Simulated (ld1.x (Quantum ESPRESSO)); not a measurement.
# Pseudopotential generation for Cm (Z = 96): ultrasoft, LDA (PZ), fully relativistic.

The input file (ld1.x (Quantum ESPRESSO) 7.5):

```
&input
   title='Cm', zed=96., rel=2, dft='PZ', iswitch=3,
   config='[Rn] 5f8 6d0 7s2 7p0', rel_dist='average',
   nld=7, rlderiv=3.20, eminld=-6.0, emaxld=5.0, deld=0.02
 /
 &inputp
   pseudotype=3, tm=.true., lloc=-2, rcloc=1.80,
   nlcc=.true., new_core_ps=.true., rcore=1.55,
   file_pseudopw='Cm.UPF', file_wfcaegen='ae.wfc', file_wfcncgen='nc.wfc', file_beta='beta', file_chi='chi', file_wfcusgen='us.wfc'
 /
8
6S  1  0   2.00   0.00  1.75  2.05  0.0
7S  2  0   2.00   0.00  1.75  2.05  0.0
6P  2  1   6.00   0.00  2.25  2.70  0.0
7P  3  1   0.00   0.00  2.25  2.70  0.0
6D  3  2   0.00   0.00  2.75  2.95  0.0
6D  3  2   0.00   2.95  2.75  2.95  0.0
5F  4  3   8.00   0.00  1.40  1.80  0.0
5F  4  3   0.00   0.55  1.40  1.80  0.0
 &test
   configts(1)='5f8 6s2 6p6 6d0 7s2 7p0'
 /
```

Command:

```bash
ld1.x < Cm.in > Cm.out
```

Resulting log (shortened: banner, matrices, multipoles, cross overlaps and the repeated all-electron block are left out):

```
Program LD1 v.7.5
 classical turning point too close to mesh           7           0          -1
 classical turning point too close to mesh           7           1           1
 classical turning point too close to mesh           7           1          -2
 classical turning point too close to mesh           5           3           3
 classical turning point too close to mesh           5           3          -4
 classical turning point too close to mesh           6           2           2
 classical turning point too close to mesh           6           2          -3
 classical turning point too close to mesh           7           1           1
 classical turning point too close to mesh           7           1          -2
 state nlj           5           3   3.5000000000000000       not converged
 state nlj           6           2   1.5000000000000000       not converged
 state nlj           6           2   2.5000000000000000       not converged
 state nlj           7           1   1.5000000000000000       not converged
 state nlj           5           3   3.5000000000000000       not converged
 state nlj           6           2   1.5000000000000000       not converged
 state nlj           6           2   2.5000000000000000       not converged
 state nlj           7           1   1.5000000000000000       not converged
     --------------------------- All-electron run ----------------------------

     Cm
     dirac relativistic calculation

     atomic number is 96.00
     dft =PZ   lsd =0 sic =0 latt =0  beta=0.20 tr2=1.0E-14
     Exchange-correlation= PZ
                           (   1   1   0   0   0   0   0)
     mesh =1295 r(mesh) = 100.54967 a.u. xmin = -7.00 dx = 0.01250
     1 Ry =  13.60569312 eV, c = 137.03599908

     n l j   nl                  e(Ry)          e(Ha)          e(eV)
     Spin orbit split results
     1 0 0.5 1S 1( 2.00)     -9447.8568     -4723.9284   -128544.6399
     2 0 0.5 2S 1( 2.00)     -1793.4854      -896.7427    -24401.6120
     2 1 0.5 2P 1( 2.00)     -1731.4868      -865.7434    -23558.0786
     2 1 1.5 2P 1( 4.00)     -1383.1223      -691.5612    -18818.3381
     3 0 0.5 3S 1( 2.00)      -458.7545      -229.3773     -6241.6733
     3 1 0.5 3P 1( 2.00)      -430.6313      -215.3157     -5859.0375
     3 1 1.5 3P 1( 4.00)      -349.4624      -174.7312     -4754.6782
     4 0 0.5 4S 1( 2.00)      -119.6372       -59.8186     -1627.7466
     4 1 0.5 4P 1( 2.00)      -106.8327       -53.4164     -1453.5335
     4 1 1.5 4P 1( 4.00)       -85.1973       -42.5986     -1159.1677
     3 2 1.5 3D 1( 4.00)      -305.7766      -152.8883     -4160.3031
     3 2 2.5 3D 1( 6.00)      -289.7257      -144.8628     -3941.9184
     5 0 0.5 5S 1( 2.00)       -27.0204       -13.5102      -367.6306
     5 1 0.5 5P 1( 2.00)       -21.8837       -10.9419      -297.7431
     5 1 1.5 5P 1( 4.00)       -16.4647        -8.2323      -224.0134
     4 2 1.5 4D 1( 4.00)       -65.0757       -32.5378      -885.3994
     4 2 2.5 4D 1( 6.00)       -61.1602       -30.5801      -832.1264
     6 0 0.5 6S 1( 2.00)        -3.8666        -1.9333       -52.6074
     5 2 1.5 5D 1( 4.00)        -8.9922        -4.4961      -122.3447
     5 2 2.5 5D 1( 6.00)        -8.1869        -4.0934      -111.3882
     4 3 2.5 4F 1( 6.00)       -34.6365       -17.3183      -471.2541
     4 3 3.5 4F 1( 8.00)       -33.5792       -16.7896      -456.8677
     6 1 0.5 6P 1( 2.00)        -2.3726        -1.1863       -32.2809
     6 1 1.5 6P 1( 4.00)        -1.5333        -0.7666       -20.8613
     5 3 2.5 5F 1( 3.43)        -0.2841        -0.1420        -3.8654
     5 3 3.5 5F 1( 4.57)        -0.1884        -0.0942        -2.5628
     6 2 1.5 6D 1( 0.00)        -0.1114        -0.0557        -1.5157
     6 2 2.5 6D 1( 0.00)        -0.0803        -0.0402        -1.0929
     7 0 0.5 7S 1( 2.00)        -0.3030        -0.1515        -4.1219
     7 1 0.5 7P 1( 0.00)        -0.1057        -0.0529        -1.4381
     7 1 1.5 7P 1( 0.00)        -0.0627        -0.0313        -0.8531
     Averaged results
     1 0     1S 1( 2.00)     -9447.8568     -4723.9284   -128544.6399
     2 0     2S 1( 2.00)     -1793.4854      -896.7427    -24401.6120
     2 1     2P 1( 6.00)     -1499.2438      -749.6219    -20398.2516
     3 0     3S 1( 2.00)      -458.7545      -229.3773     -6241.6733
     3 1     3P 1( 6.00)      -376.5187      -188.2594     -5122.7979
     4 0     4S 1( 2.00)      -119.6372       -59.8186     -1627.7466
     4 1     4P 1( 6.00)       -92.4091       -46.2045     -1257.2896
     3 2     3D 1(10.00)      -296.1461      -148.0730     -4029.2723
     5 0     5S 1( 2.00)       -27.0204       -13.5102      -367.6306
     5 1     5P 1( 6.00)       -18.2710        -9.1355      -248.5900
     4 2     4D 1(10.00)       -62.7264       -31.3632      -853.4356
     6 0     6S 1( 2.00)        -3.8666        -1.9333       -52.6074
     5 2     5D 1(10.00)        -8.5090        -4.2545      -115.7708
     4 3     4F 1(14.00)       -34.0323       -17.0162      -463.0333
     6 1     6P 1( 6.00)        -1.8130        -0.9065       -24.6678
     5 3     5F 1( 8.00)        -0.2294        -0.1147        -3.1211
     6 2     6D 1( 0.00)        -0.0928        -0.0464        -1.2620
     7 0     7S 1( 2.00)        -0.3030        -0.1515        -4.1219
     7 1     7P 1( 0.00)        -0.0770        -0.0385        -1.0481

     final scf error:  5.8E-15 reached in  34 iterations

     Etot =  -62702.068781 Ry,  -31351.034390 Ha, -853105.106006 eV

     Ekin =   78938.755294 Ry,   39469.377647 Ha, 1074016.480042 eV
     Encl = -163883.371368 Ry,  -81941.685684 Ha,-2229746.858794 eV
     Eh   =   23248.973114 Ry,   11624.486557 Ha,  316318.393613 eV
     Exc  =   -1006.425821 Ry,    -503.212910 Ha,  -13693.120866 eV

     normalization and overlap integrals

     s(1S/1S) =  1.000000  <r> =   0.0128  <r2> =    0.0002  r(max) =   0.0075
     s(2S/2S) =  1.000000  <r> =   0.0528  <r2> =    0.0034  r(max) =   0.0450
     s(2P/2P) =  1.000000  <r> =   0.0425  <r2> =    0.0023  r(max) =   0.0325
     s(2P/2P) =  1.000000  <r> =   0.0533  <r2> =    0.0035  r(max) =   0.0417
     s(3S/3S) =  1.000000  <r> =   0.1379  <r2> =    0.0219  r(max) =   0.1285
     s(3P/3P) =  1.000000  <r> =   0.1292  <r2> =    0.0196  r(max) =   0.1192
     s(3P/3P) =  1.000000  <r> =   0.1486  <r2> =    0.0257  r(max) =   0.1368
     s(4S/4S) =  1.000000  <r> =   0.2986  <r2> =    0.1008  r(max) =   0.2860
     s(4P/4P) =  1.000000  <r> =   0.2962  <r2> =    0.1000  r(max) =   0.2824
     s(4P/4P) =  1.000000  <r> =   0.3340  <r2> =    0.1267  r(max) =   0.3161
     s(3D/3D) =  1.000000  <r> =   0.1278  <r2> =    0.0192  r(max) =   0.1052
     s(3D/3D) =  1.000000  <r> =   0.1334  <r2> =    0.0208  r(max) =   0.1106
     s(5S/5S) =  1.000000  <r> =   0.6133  <r2> =    0.4208  r(max) =   0.5831
     s(5P/5P) =  1.000000  <r> =   0.6348  <r2> =    0.4528  r(max) =   0.5979
     s(5P/5P) =  1.000000  <r> =   0.7153  <r2> =    0.5747  r(max) =   0.6691
     s(4D/4D) =  1.000000  <r> =   0.3289  <r2> =    0.1246  r(max) =   0.3044
     s(4D/4D) =  1.000000  <r> =   0.3399  <r2> =    0.1329  r(max) =   0.3121
     s(6S/6S) =  1.000000  <r> =   1.3580  <r2> =    2.0635  r(max) =   1.2345
     s(5D/5D) =  1.000000  <r> =   0.7910  <r2> =    0.7110  r(max) =   0.7212
     s(5D/5D) =  1.000000  <r> =   0.8192  <r2> =    0.7627  r(max) =   0.7395
     s(4F/4F) =  1.000000  <r> =   0.3251  <r2> =    0.1233  r(max) =   0.2653
     s(4F/4F) =  1.000000  <r> =   0.3304  <r2> =    0.1272  r(max) =   0.2686
     s(6P/6P) =  1.000000  <r> =   1.5227  <r2> =    2.6151  r(max) =   1.3474
     s(6P/6P) =  1.000000  <r> =   1.7984  <r2> =    3.6622  r(max) =   1.5654
     s(5F/5F) =  1.000000  <r> =   1.2800  <r2> =    2.0890  r(max) =   0.9145
     s(5F/5F) =  1.000000  <r> =   1.3422  <r2> =    2.3444  r(max) =   0.9377
     s(6D/6D) =  1.000000  <r> =   3.4518  <r2> =   14.8273  r(max) =   2.3353
     s(6D/6D) =  1.000000  <r> =   3.8298  <r2> =   18.3906  r(max) =   2.5172
     s(7S/7S) =  1.000000  <r> =   3.9770  <r2> =   17.9695  r(max) =   3.3557
     s(7P/7P) =  1.000000  <r> =   5.4021  <r2> =   33.6496  r(max) =   4.4178
     s(7P/7P) =  1.000000  <r> =   6.4888  <r2> =   48.6363  r(max) =   5.3289

     ------------------------ End of All-electron run ------------------------

     --------------------- Generating US pseudopotential ---------------------

      Generating local potential from pseudized AE potential:
      Matching radius rcloc =   1.8000
      Enforcing V''(0)=0 (lloc=-2)

      Local pseudo, rcloc= 1.796 Estimated cut-off energy=    10.02 Ry

      Computing core charge for nlcc:

       r > 1.57 : true rho core
      Core charge pseudized with two Bessel functions
      Integrated core pseudo-charge :   7.35

     Fully relativistic calculation: |psi|^2

     Wfc 6S LC norm =  0.99965435 SC norm =  0.00034564 missing  0.00000001

     Wfc 7S LC norm =  0.99996432 SC norm =  0.00003388 missing  0.00000180

     Wfc 6P LC norm =  0.99972705 SC norm =  0.00027292 missing  0.00000003

     Wfc 6P LC norm =  0.99980558 SC norm =  0.00019409 missing  0.00000033

     Wfc 7P LC norm =  0.99998229 SC norm =  0.00001736 missing  0.00000035

     Wfc 7P LC norm =  0.99998764 SC norm =  0.00001052 missing  0.00000184

     Wfc 6D LC norm =  0.99994683 SC norm =  0.00005305 missing  0.00000013

     Wfc 6D LC norm =  0.99995720 SC norm =  0.00003879 missing  0.00000401

     Wfc 5F LC norm =  0.99960285 SC norm =  0.00039715 missing  0.00000000

     Wfc 5F LC norm =  0.99962739 SC norm =  0.00037218 missing  0.00000043

      Wfc   6S  rcut= 1.752  Using Troullier-Martins method
      Wfc-us  6S rcutus= 2.035  Estimated cut-off energy=    13.20 Ry

      Wfc   7S  rcut= 1.752  Using Troullier-Martins method
      Wfc-us  7S rcutus= 2.035  Estimated cut-off energy=    25.90 Ry

      Wfc   6P  rcut= 2.249  Using Troullier-Martins method
      Wfc-us  6P rcutus= 2.680  Estimated cut-off energy=    12.23 Ry

      Wfc   6P  rcut= 2.249  Using Troullier-Martins method
      Wfc-us  6P rcutus= 2.680  Estimated cut-off energy=    11.80 Ry

      Wfc   7P  rcut= 2.249  Using Troullier-Martins method
      Wfc-us  7P rcutus= 2.680  Estimated cut-off energy=    22.77 Ry

      Wfc   7P  rcut= 2.249  Using Troullier-Martins method
      Wfc-us  7P rcutus= 2.680  Estimated cut-off energy=    21.34 Ry

      Wfc   6D  rcut= 2.747  Using Troullier-Martins method
      Wfc-us  6D rcutus= 2.961  Estimated cut-off energy=    12.88 Ry

      Wfc   6D  rcut= 2.747  Using Troullier-Martins method
      Wfc-us  6D rcutus= 2.961  Estimated cut-off energy=    12.79 Ry

      Wfc   6D  rcut= 2.747  Using Troullier-Martins method
      Wfc-us  6D rcutus= 2.961  Estimated cut-off energy=    11.91 Ry

      Wfc   6D  rcut= 2.747  Using Troullier-Martins method
      Wfc-us  6D rcutus= 2.961  Estimated cut-off energy=    11.58 Ry

      Wfc   5F  rcut= 1.399  Using Troullier-Martins method
      Wfc-us  5F rcutus= 1.796  Estimated cut-off energy=    49.42 Ry

      Wfc   5F  rcut= 1.399  Using Troullier-Martins method
      Wfc-us  5F rcutus= 1.796  Estimated cut-off energy=    49.28 Ry

      Wfc   5F  rcut= 1.399  Using Troullier-Martins method
      Wfc-us  5F rcutus= 1.796  Estimated cut-off energy=    63.76 Ry

      Wfc   5F  rcut= 1.399  Using Troullier-Martins method
      Wfc-us  5F rcutus= 1.796  Estimated cut-off energy=    59.41 Ry

     ------------------- End of pseudopotential generation -------------------

 classical turning point too close to mesh           7           0          -1
 classical turning point too close to mesh           7           1           1
 classical turning point too close to mesh           7           1          -2
 classical turning point too close to mesh           5           3           3
 classical turning point too close to mesh           5           3          -4
 classical turning point too close to mesh           6           2           2
 classical turning point too close to mesh           6           2          -3
 classical turning point too close to mesh           7           1           1
 classical turning point too close to mesh           7           1          -2
 state nlj           5           3   3.5000000000000000       not converged
 state nlj           6           2   1.5000000000000000       not converged
 state nlj           6           2   2.5000000000000000       not converged
 state nlj           7           1   1.5000000000000000       not converged
 state nlj           5           3   3.5000000000000000       not converged
 state nlj           6           2   1.5000000000000000       not converged
 state nlj           6           2   2.5000000000000000       not converged
 state nlj           7           1   1.5000000000000000       not converged
     Computing logarithmic derivative in   3.21209
     Computing logarithmic derivative in   3.21209
     Computing the partial wave expansion
     R is outside the sphere for l=    0 j= 0.50
     R is outside the sphere for l=    0 j= 0.50
     R is outside the sphere for l=    1 j= 0.50
     R is outside the sphere for l=    1 j= 0.50
     R is outside the sphere for l=    1 j= 1.50
     R is outside the sphere for l=    1 j= 1.50
     R is outside the sphere for l=    2 j= 1.50
     R is outside the sphere for l=    2 j= 1.50
     R is outside the sphere for l=    2 j= 2.50
     R is outside the sphere for l=    2 j= 2.50
     R is outside the sphere for l=    3 j= 2.50
     R is outside the sphere for l=    3 j= 2.50
     R is outside the sphere for l=    3 j= 3.50
     R is outside the sphere for l=    3 j= 3.50

     ---------------------- Testing the pseudopotential ----------------------

     Cm
     dirac relativistic calculation

     atomic number is 96.00   valence charge is 18.00
     dft =PZ   lsd =0 sic =0 latt =0  beta=0.20 tr2=1.0E-14
     mesh =1295 r(mesh) = 100.54967 xmin = -7.00 dx = 0.01250

     n l  j  nl             e AE (Ry)       e PS (Ry)    De AE-PS (Ry)
     4 3 2.5 5F   1( 3.43)       -0.28410       -0.37702        0.09292  !
     4 3 3.5 5F   1( 4.57)       -0.18836       -0.27998        0.09161  !
     1 0 0.5 6S   1( 2.00)       -3.86657       -3.95689        0.09031  !
     2 1 0.5 6P   1( 2.00)       -2.37260       -2.46042        0.08782  !
     2 1 1.5 6P   1( 4.00)       -1.53327       -1.61662        0.08335  !
     3 2 1.5 6D   1( 0.00)       -0.11140       -0.14482        0.03342  !
     3 2 2.5 6D   1( 0.00)       -0.08032       -0.10442        0.02410  !
     2 0 0.5 7S   1( 2.00)       -0.30295       -0.26863       -0.03433  !
     3 1 0.5 7P   1( 0.00)       -0.10570       -0.09972       -0.00598  !
     3 1 1.5 7P   1( 0.00)       -0.06270       -0.06920        0.00650  !

     eps = 4.7E-15  iter = 26

     Etot =  -62702.068781 Ry,  -31351.034390 Ha, -853105.106006 eV
     Etotps =  -205.662469 Ry,    -102.831235 Ha,   -2798.180441 eV

     Ekin =      55.174422 Ry,      27.587211 Ha,     750.686248 eV
     Encl =    -414.127599 Ry,    -207.063799 Ha,   -5634.493023 eV
     Ehrt =     175.949934 Ry,      87.974967 Ha,    2393.920813 eV
     Ecxc =     -36.736435 Ry,     -18.368218 Ha,    -499.824667 eV
     (Ecc =     -11.579913 Ry,      -5.789956 Ha,    -157.552742 eV)
     Epseu=      14.077209 Ry,       7.038605 Ha,     191.530188 eV

     ---------------------- End of pseudopotential test ----------------------
```

A Bessel basis up to 400 Ry misses an occupied level by 0.35 Ry, so cutoffs and ghosts were not judged. Its overlap operator is not positive definite in a basis up to 400 Ry (lowest eigenvalue p1/2 -0.04), so the file is unfit for use: the generalised eigenproblem breaks down once the basis is large enough, and its test numbers describe a broken file. The potential misses its own reference levels by up to 1.3 eV, so it is not fit for use.

Generation and configuration tests took about 5.1 s on one core of a shared server CPU.
